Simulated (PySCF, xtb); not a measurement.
Al(H)(Me)2(PH3) (C2H10AlP), SMILES P.[CH3][AlH][CH3] (of its parts, which are bonded in the computed structure), neutral, multiplicity 1.

Harmonic wavenumbers (cm⁻¹) from xtb with GFN2-xTB at its own minimum, in rising order: 60, 63, 82, 106, 118, 128, 203, 207, 221, 384, 451, 465, 501, 594, 626, 646, 719, 1078, 1102, 1125, 1322, 1322, 1459, 1464, 1466, 1469, 1611, 2315, 2378, 2398, 2892, 2900, 2901, 2905, 2925, 2928.

Question: What does B3LYP-D3(BJ)/def2-SVP (PySCF) give at its own minimum? (An estimate is asked for; the answer gives what the named calculation found.)

Answer: 75, 90, 99, 115, 124, 163, 210, 297, 328, 509, 528, 568, 590, 655, 714, 735, 764, 1004, 1119, 1120, 1214, 1216, 1430, 1433, 1436, 1439, 1853, 2435, 2456, 2460, 3003, 3003, 3079, 3079, 3092, 3092. Paired by order, the mean absolute difference is 78 cm⁻¹ and the zero-point energies are 62.2 and 65.1 kcal/mol.
